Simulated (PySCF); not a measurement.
Results of a calculation; reference values are marked as such.
**C2H9GeO2Si**

The system: C2H9GeO2Si, a small molecule (built as: C site whose three back bonds go to CH2SiH3, OGeH3, H; end group O); neutral, doublet. The structure, one conformer, was relaxed in the gas phase by PBE0-D3(BJ)/def2-SVP. No frequency run checks that it is a minimum.

SMILES: [O]C(C[SiH3])[O][GeH3]

| atom | x (Å) | y (Å) | z (Å) |
| --- | --- | --- | --- |
| C1 | -0.433 | -0.091 | 0.252 |
| C2 | 0.778 | 0.843 | 0.469 |
| Si3 | 2.194 | 0.034 | 1.429 |
| O4 | -1.405 | 0.545 | -0.500 |
| Ge5 | -2.210 | -0.391 | -1.817 |
| O6 | -0.055 | -1.292 | -0.173 |
| H7 | -0.851 | -0.299 | 1.282 |
| H8 | 1.131 | 1.154 | -0.528 |
| H9 | 0.422 | 1.753 | 0.974 |
| H10 | 3.137 | 1.103 | 1.880 |
| H11 | 2.940 | -0.939 | 0.581 |
| H12 | 1.655 | -0.668 | 2.634 |
| H13 | -2.852 | -1.661 | -1.237 |
| H14 | -3.267 | 0.606 | -2.308 |
| H15 | -1.194 | -0.723 | -2.922 |

EPR values by unrestricted B3LYP, IGLO-III on C O Si, def2-TZVP-core on Ge, pcH-1 on H (-core: s and p functions uncontracted, three tight s functions added).

Task: Predict g and the largest hyperfine couplings. Where does the spin sit?

Result: g = 2.0021, 2.0088, 2.0242. The spin sits on O6 (78 %, bonded to 1 C) by Mulliken populations.
```
atom  isotope  isotropic (MHz)  dipolar, principal values (MHz)
  H7       1H            352.3                 -9.1, -3.1, 12.3
  O6      17O            -47.1             -225.1, 111.6, 113.5
  C2      13C             84.4                -10.5, -9.9, 20.5
  C1      13C            -49.0                   -8.4, 1.0, 7.4
 H13       1H             13.2                  -2.3, -2.1, 4.4
 H15       1H             10.7                  -2.3, -2.0, 4.3
```

Task: How do the isotropic couplings move with BHandHLYP?

Result: H7 352.3 to 291.2 MHz, O6 -47.1 to -76.6 MHz, C2 84.4 to 75.4 MHz, C1 -49.0 to -57.3 MHz.

Hyperfine couplings lack scalar relativity, which matters from Cu on.

Of two timed runs behind this (inputs of 15 atoms), the shorter took 6.6 min of wall time and the longer 7.3 min, on one thread of Arm Neoverse N1. The hosts were shared with other jobs.
